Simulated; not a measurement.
Reactions of CH9NOSi2, SMILES `C[Si](N)(O)[SiH3]`.

Gas-phase electronic energies from the program, PBE0-D4/def2-TZVP geometries. CBS: MP2 limit from def2 TZ/QZ plus the TZ coupled-cluster correction, frozen cores. This one scheme is used for every species, atoms too. No spin–orbit coupling; open shells (•) take unrestricted orbitals. Spin–orbit coupling would lower the free atoms: a little for C, O, Si. One conformer a species, not always the lowest.

| reaction | CCSD(T)/CBS(def2) (kJ/mol) |
| --- | --- |
| `C[Si](N)(O)[SiH3]` + ethylene → `C=C[Si](N)(O)[SiH3]` + CH₄ | ? |
| `C[Si](N)(O)[SiH3]` + CH₃OH → `CO[Si](N)(O)[SiH3]` + CH₄ | -120 |
| `C[Si](N)(O)[SiH3]` + H₂O → `C[Si](O)(O)[SiH3]` + NH₃ | -39 |
| `C[Si](N)(O)[SiH3]` + `COCS` → `COCS[SiH3]` + `C[SiH](N)O` | -65 |
| `C[Si](N)(O)[SiH3]` + `C=CCCCCCC` → `C=C[Si](N)(O)[SiH3]` + `CCCCCCC` | ? |
| `C[Si](N)(O)[SiH3]` → C• + 9 H• + N• + O• + 2 Si• | 4934 |
| `C[Si](N)(O)[SiH3]` → `C[SiH](N)O` + `[SiH2]` | 228 |
| `C[Si](N)(O)[SiH3]` → `C[SiH2][SiH](N)O` | 9 |
| `C[Si](N)(O)[SiH3]` + H–F → `C[Si](O)(F)[SiH3]` + NH₃ | -89 |
| `C[Si](N)(O)[SiH3]` + NH₃ → `N[Si](N)(O)[SiH3]` + CH₄ | ? |

(1) Fill in the missing values. (Best estimate.)

Largest T1 diagnostic: 0.014, for `[SiH2]`.

## Answers

(1) The program gave: `C[Si](N)(O)[SiH3]` + ethylene → `C=C[Si](N)(O)[SiH3]` + CH₄: -10.4 kJ/mol; `C[Si](N)(O)[SiH3]` + `C=CCCCCCC` → `C=C[Si](N)(O)[SiH3]` + `CCCCCCC`: +7.4 kJ/mol; `C[Si](N)(O)[SiH3]` + NH₃ → `N[Si](N)(O)[SiH3]` + CH₄: -71.4 kJ/mol.

Wall-clock times of runs on species here (2 to 24 atoms): PBE0-D4/def2-TZVP vibrational analysis (9 runs), 0.8 s to 2.9 min each on 2 to 4 threads; PBE0-D4/def2-TZVP relaxation (19 runs), 0.76 to 68 s each on 2 to 4 threads, plus one NVIDIA H100 GPU for 7 of the runs. They ran on various AMD EPYC and Arm Neoverse processors (where recorded). Some hosts and some GPUs were shared, so the times are rough. The program was a development build.
